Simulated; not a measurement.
Results of a calculation; reference values are marked as such.
Species: Np0.25+. Configuration: [Rn] 5f(up 2, down 2) 7s(up 0.5, down 0.5) 6d(up 1, down 0.75) (fractional occupations, a model configuration).

Code: a radial shooting solver on a logarithmic mesh with Libxc functionals. Model: scalar-relativistic Kohn-Sham, PBEsol, spin-polarised, spherical densities, point nucleus.

Energy parts (eV):
| part | energy |
|---|---|
| total | -782606.31 |
| kinetic | 925976.83 |
| electron-nucleus | -1986285.72 |
| Hartree | 290607.28 |
| exchange-correlation | -12904.71 |

Orbitals (lengths in bohr, moments of r in powers of bohr; r(90%) holds 90 % of the orbital's charge):
orbital,occ.,eigenvalue (eV),r(90%),<r^4>,<1/r>,<r^2>
1s up,1,-119192.7,0.0249,1.842e-07,125.5,0.0002534
1s down,1,-119192.7,0.0249,1.842e-07,125.5,0.0002534
2s up,1,-22380.02,0.0881,0.00002511,29.56,0.003782
2s down,1,-22380.01,0.0881,0.00002511,29.56,0.003782
2p up,3,-18509.82,0.0862,0.00002318,24.48,0.003406
2p down,3,-18509.82,0.0862,0.00002318,24.48,0.003406
3s up,1,-5672.018,0.214,0.0008859,10.88,0.02423
3s down,1,-5672.018,0.214,0.0008859,10.88,0.02423
3p up,3,-4601.315,0.224,0.001067,9.456,0.02612
3p down,3,-4601.315,0.224,0.001067,9.456,0.02612
3d up,5,-3691.366,0.211,0.0008251,8.763,0.02177
3d down,5,-3691.364,0.211,0.0008251,8.763,0.02177
4s up,1,-1455.973,0.450,0.01782,4.750,0.1116
4s down,1,-1455.971,0.450,0.01782,4.750,0.1116
4p up,3,-1106.589,0.490,0.02493,4.162,0.1308
4p down,3,-1106.587,0.490,0.02493,4.162,0.1308
4d up,5,-761.5068,0.520,0.03123,3.760,0.1426
4d down,5,-761.5046,0.520,0.03123,3.760,0.1426
4f up,7,-397.5853,0.538,0.03539,3.418,0.1411
4f down,7,-397.5831,0.538,0.03539,3.418,0.1411
5s up,1,-326.7099,0.920,0.3167,2.151,0.4756
5s down,1,-326.7042,0.920,0.3167,2.151,0.4756
5p up,3,-218.0072,1.05,0.5252,1.851,0.6067
5p down,3,-218.0028,1.05,0.5252,1.851,0.6067
5d up,5,-105.3283,1.25,1.073,1.538,0.8427
5d down,5,-105.3248,1.25,1.073,1.538,0.8426
5f up,2,-5.0360,2.33,16.50,0.9555,2.547
5f down,2,-4.9999,2.32,16.23,0.9573,2.531
6s up,1,-50.7204,2.04,7.651,0.9185,2.306
6s down,1,-50.6866,2.04,7.632,0.9190,2.304
6p up,3,-24.8037,2.58,19.55,0.7236,3.596
6p down,3,-24.7310,2.58,19.46,0.7244,3.588
6d up,1,-3.2481,5.12,305.5,0.4033,12.45
6d down,0.75,-3.1261,5.15,315.3,0.4025,12.59
7s up,0.5,-5.3171,5.77,477.2,0.3163,17.61
7s down,0.5,-5.1991,5.80,487.6,0.3151,17.77

The highest occupied level is 6d down at -3.126 eV. The density falls to 0.001 e/bohr^3 at r = 5.08 bohr. Spin moment in Bohr magnetons: 0.25.

Cost: the calculation behind this took 0.39 s (wall time) on one thread (processor not recorded).
